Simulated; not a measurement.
Results of a calculation; reference values are marked as such.
All-electron atom: Sg IV in [Rn] 5f14 6d2 7p1 (not the ground configuration).

Code: a radial shooting solver on a logarithmic mesh with Libxc functionals. Model: Dirac Kohn-Sham, BLYP, spin-unpolarised, spherical densities, point nucleus; open shells fill j = l - 1/2 first.

Energy parts (eV):
total: -1110983.04
kinetic: 1519927.60
electron-nucleus: -3013657.90
Hartree: 399919.87
exchange-correlation: -17172.61

Orbitals (lengths in bohr, moments of r in powers of bohr; <r^-3> diverges for s and p1/2):
1s1/2: occ. 2; eigenvalue (eV) -165983.4; <r^4> 8.677e-08; <r^2> 0.0001687
2s1/2: occ. 2; eigenvalue (eV) -32869.12; <r^4> 0.00001085; <r^2> 0.002426
2p1/2: occ. 2; eigenvalue (eV) -31795.97; <r^4> 5.905e-06; <r^2> 0.001610
2p3/2: occ. 4; eigenvalue (eV) -23797.78; <r^4> 0.00001509; <r^2> 0.002764; <r^-3> 59890
3s1/2: occ. 2; eigenvalue (eV) -8679.106; <r^4> 0.0003884; <r^2> 0.01591
3p1/2: occ. 2; eigenvalue (eV) -8199.780; <r^4> 0.0003210; <r^2> 0.01408
3p3/2: occ. 4; eigenvalue (eV) -6289.499; <r^4> 0.0006322; <r^2> 0.02008; <r^-3> 15840
3d3/2: occ. 4; eigenvalue (eV) -5591.373; <r^4> 0.0003853; <r^2> 0.01479; <r^-3> 2859
3d5/2: occ. 6; eigenvalue (eV) -5244.579; <r^4> 0.0004607; <r^2> 0.01633; <r^-3> 1995
4s1/2: occ. 2; eigenvalue (eV) -2415.246; <r^4> 0.007417; <r^2> 0.07200
4p1/2: occ. 2; eigenvalue (eV) -2192.439; <r^4> 0.007309; <r^2> 0.07066
4p3/2: occ. 4; eigenvalue (eV) -1660.484; <r^4> 0.01319; <r^2> 0.09547; <r^-3> 4515
4d3/2: occ. 4; eigenvalue (eV) -1326.868; <r^4> 0.01280; <r^2> 0.09166; <r^-3> 788.2
4d5/2: occ. 6; eigenvalue (eV) -1236.600; <r^4> 0.01484; <r^2> 0.09892; <r^-3> 531.7
4f5/2: occ. 6; eigenvalue (eV) -797.3191; <r^4> 0.01286; <r^2> 0.08680; <r^-3> 141.7
4f7/2: occ. 8; eigenvalue (eV) -771.4181; <r^4> 0.01378; <r^2> 0.09005; <r^-3> 129.7
5s1/2: occ. 2; eigenvalue (eV) -608.5437; <r^4> 0.1137; <r^2> 0.2858
5p1/2: occ. 2; eigenvalue (eV) -513.9071; <r^4> 0.1285; <r^2> 0.3014
5p3/2: occ. 4; eigenvalue (eV) -368.7376; <r^4> 0.2345; <r^2> 0.4068; <r^-3> 1223
5d3/2: occ. 4; eigenvalue (eV) -234.7978; <r^4> 0.3351; <r^2> 0.4751; <r^-3> 187.8
5d5/2: occ. 6; eigenvalue (eV) -213.8046; <r^4> 0.3957; <r^2> 0.5157; <r^-3> 123.8
6s1/2: occ. 2; eigenvalue (eV) -120.8104; <r^4> 2.389; <r^2> 1.297
6p1/2: occ. 2; eigenvalue (eV) -90.3230; <r^4> 3.497; <r^2> 1.549
6p3/2: occ. 4; eigenvalue (eV) -64.6623; <r^4> 7.499; <r^2> 2.261; <r^-3> 201.5
5f5/2: occ. 6; eigenvalue (eV) -61.4705; <r^4> 1.334; <r^2> 0.8553; <r^-3> 21.21
5f7/2: occ. 8; eigenvalue (eV) -57.7582; <r^4> 1.505; <r^2> 0.9042; <r^-3> 18.91
6d3/2: occ. 2; eigenvalue (eV) -32.0569; <r^4> 26.62; <r^2> 4.100; <r^-3> 18.07
6d5/2: occ. 0; eigenvalue (eV) -30.0949; <r^4> 32.58; <r^2> 4.543; <r^-3> 11.43
7p1/2: occ. 1; eigenvalue (eV) -24.2743; <r^4> 125.0; <r^2> 9.373
7p3/2: occ. 0; eigenvalue (eV) -20.3300; <r^4> 226.2; <r^2> 12.71; <r^-3> 33.55

The highest occupied level is 7p1/2 at -24.274 eV. The configuration is held as typed, so some empty levels lie below it. Summed over all electrons, <r^2> = 55.66 bohr^2, which gives a Langevin (diamagnetic) susceptibility term of -44.1 x 10^-6 cm^3/mol. The density falls to 0.001 e/bohr^3 at r = 4.04 bohr.

The run behind this needed 0.18 s of wall time on one thread (processor not recorded).
